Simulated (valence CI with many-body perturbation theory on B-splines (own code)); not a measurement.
# Which ion has this spectrum?

A relativistic CI+MBPT calculation for an atom or ion with 23 electrons gives these levels (cm⁻¹):

| J | Parity | E | g |
| --- | --- | --- | --- |
| 5/2 | even | 0 | 1.20 |
| 5/2 | even | 2335827 | 1.29 |
| 11/2 | even | 2450739 | 1.07 |
| 7/2 | even | 2455621 | 1.15 |
| 3/2 | even | 2493988 | 1.08 |
| 9/2 | even | 2537271 | 1.11 |
| 5/2 | even | 2597164 | 1.11 |
| 7/2 | even | 2643241 | 1.04 |
| 1/2 | even | 2676715 | 1.66 |
| 3/2 | even | 2897537 | 0.80 |

The energies are calculated, and their last digits are not significant.

(1) Which is it?
A. Cf75+
B. Md78+
C. Es76+
D. Rf81+

Results:

(1) B. Md78+, ground level (3d3/2^4 3d5/2) J=5/2.

The run behind this took 72 s of wall time on one thread of Arm Neoverse V1. The host was shared with other jobs.
